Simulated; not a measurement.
One change: `ClBC[O][GeH3]` becomes `ClB[CH2][SnH3]`.

PBE0-D4/def2-TZVP geometries, multiplicity 1. Each molecule was computed in one conformer, which needn't be the lowest.

Elements past krypton have def2 core potentials. Scalar relativity is left out up to krypton.

| property | `ClBC[O][GeH3]` |
| --- | --- |
| HOMO energy (ωB97M-V/def2-TZVPP) / eV | -9.95 |
| size of the dipole moment (PBE/def2-TZVPP) / D | 1.05 |
| size of the dipole moment (ωB97M-V/def2-TZVPP) / D | 1.17 |
| LUMO energy (PBE0/def2-TZVPP) / eV | -1.44 |
| HOMO–LUMO gap (B3LYP/def2-TZVPP) / eV | 5.74 |
| HOMO–LUMO gap (ωB97M-V/def2-TZVPP) / eV | 10.53 |

Problem. Give the same properties after the change, and the shifts. (Estimate.)

Solution. The calculation gave: 
```tsv
property	`ClB[CH2][SnH3]`	shift
HOMO energy (ωB97M-V/def2-TZVPP) / eV	-10.40	-0.45
size of the dipole moment (PBE/def2-TZVPP) / D	1.80	0.75
size of the dipole moment (ωB97M-V/def2-TZVPP) / D	1.82	0.65
LUMO energy (PBE0/def2-TZVPP) / eV	-1.22	0.22
HOMO–LUMO gap (B3LYP/def2-TZVPP) / eV	6.57	0.83
HOMO–LUMO gap (ωB97M-V/def2-TZVPP) / eV	11.04	0.51
```

With PBE0 the HOMO falls by 0.60 eV and the LUMO rises by 0.22 eV, so the gap widens by about 0.82 eV. PBE moves the HOMO by -0.81 eV and ωB97M-V by -0.45 eV. Dipoles are sizes alone; their direction can turn.

B3LYP here is the variant with VWN-RPA as its local correlation; programs differ in this.

Positive LUMOs are unbound, so they and the gaps depend on the basis.

Wall times of runs on species here (10 to 11 atoms): PBE0-D4/def2-TZVPP single point (2 runs), 2.9 to 3.4 s each; wB97M-V/def2-TZVPP single point (2 runs), 11 to 12 s each; PBE0-D4/def2-TZVP relaxation (2 runs), 44 to 63 s each. They ran on 4 threads of Arm Neoverse V1 or Intel Xeon at 2.6 GHz. The hosts were shared, so the times are rough. The program was a development build.
